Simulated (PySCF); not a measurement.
Species: trans-RuH2(CO)4, C4H2O4Ru (singlet state).
Geometry (PBE0-D3(BJ)/def2-SVP, Å), atoms numbered from 1 in this order:
```xyz
11
C4H2O4Ru angstrom
Ru     0.0085   -0.0070    0.0029
H      0.0286   -0.0049    1.6695
H     -0.0117   -0.0076   -1.6635
C      1.9427   -0.0200   -0.0363
O      3.0795   -0.0289   -0.0643
C     -1.9264    0.0036    0.0092
O     -3.0635    0.0081    0.0072
C      0.0211    1.9276    0.0163
O      0.0300    3.0647    0.0281
C     -0.0024   -1.9419    0.0222
O     -0.0083   -3.0790    0.0395
```

The calculation used PySCF 2.14.0, PBE0-D3(BJ)/def2-SVP geometry optimisation, gas phase, def2 core potentials past Kr.

(1) Which atoms are bound to Ru1, and at what distances?

(2) List the angles at Ru1.

(3) What is the shape at Ru1?

(4) What are the other bond lengths?

(5) Give some angles away from the centre.

Results:

(1) 6 atoms: H3 1.667 Å, H2 1.667 Å, C4 1.935 Å, C8 1.935 Å, C6 1.935 Å, C10 1.935 Å. The nearest atom not counted as bound is O5, at 3.07 Å (others tie with it).

(2) 
```tsv
angle	degrees	distance of the outer atoms (Å)
H2–Ru1–H3	179.9	3.33
C8–Ru1–C10	179.0	3.87
C4–Ru1–C6	179.0	3.87
H3–Ru1–C10	90.5	2.57
H2–Ru1–C6	90.5	2.56
H2–Ru1–C4	90.5	2.56
H3–Ru1–C8	90.4	2.56
C6–Ru1–C8	90.1	2.74
C4–Ru1–C8	90.0	2.74
C6–Ru1–C10	90.0	2.74
C4–Ru1–C10	90.0	2.74
H3–Ru1–C4	89.5	2.54
H2–Ru1–C8	89.5	2.54
H2–Ru1–C10	89.5	2.54
H3–Ru1–C6	89.5	2.54
```

(3) Octahedral: the three widest angles are 179.9°, 179.0° and 179.0°, the others run from 89.5° to 90.5°.

(4) C4–O5 and 3 like bonds 1.137 Å. (A selection.)

(5) Ru1–C4–O5 179.7°.

Charge 0, singlet. No PBE0-D3(BJ)/def2-SVP frequencies stand behind this structure, so it isn't proved a minimum.

Time: 1.9 min; peak memory 0.57 GiB. Hardware: one thread of an Arm Neoverse V2, shared host with 96 logical CPUs at a one-minute load of 42. That covers the optimisation of the geometry.
